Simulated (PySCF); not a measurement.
Structure problem from calculated spectra and properties.

Formula: C6H4F2.

| Item | Value |
| --- | --- |
| 1H NMR | chemical shifts (computed TMS as zero) by class: 7.34 (4 H) ppm [GIAO PBE0/pcSseg-1] |
| 13C NMR | chemical shifts (computed TMS as zero) by class: 168.3 (2 C), 122.6 (4 C) ppm [GIAO PBE0/pcSseg-1] |
| Rotational structure | rotational constants A, B, C: 5.690, 1.434, 1.146 GHz [GFN2-xTB] |
| NMR, other nuclei | isotropic shieldings of nuclei other than C and H, by class: 293 (2 F) ppm [GIAO PBE0/pcSseg-1] |
| Dipole | 0.00 D [PBE0/pcSseg-1] |

Electronic properties: PySCF, gas phase, density fitting. Levels stand in brackets. Geometry: GFN2-xTB; no solvent, vibrations or thermal averaging. NMR values are class means; diastereotopic atoms form classes of their own.

Problem. Give a SMILES that accounts for the data.

Solution. Numbering: `[F:1][c:2]1[cH:3][cH:4][c:5]([F:6])[cH:7][cH:8]1`. Its formula, C6H4F2, gives 4 degrees of unsaturation: 1 ring and 3 π bonds in the structure found (Kekulé form). 6 carbons fall into 2 classes; from least to most shielded: aromatic C–F carbon [C2/C5] (168.3 ppm, 2 C), aromatic CH carbon [C3/C4/C7/C8] (122.6 ppm, 4 C). All hydrogens form one class (7.34 ppm): aromatic hydrogen. The other shieldings belong to: 293 ppm, aryl fluorine [F1/F6]. The vanishing dipole is forced by symmetry. The optimised geometry has point group D2h and is an asymmetric top. Structure: 1,4-difluorobenzene, `Fc1ccc(F)cc1`. Computed isomers that give other values at the same levels: `Fc1cccc(F)c1` (rotational constant A: 3.774 GHz; this holds for the one conformer computed); `C#CCC#CC(F)F` (13C chemical shifts (computed TMS as zero) by class: 110.2 (1 C), 92.4 (1 C), 80.9 (1 C), 80.4 (1 C), 77.4 (1 C), 11.4 (1 C) ppm). The assignments are read from this structure; whether some other isomer fits the data as well wasn't checked.

Timing: 3 timed runs behind this (inputs of 12 atoms) took 17 to 44 s of wall time each, on one thread of Arm Neoverse N1 (where recorded). Some hosts were shared with other jobs, which can slow a run.
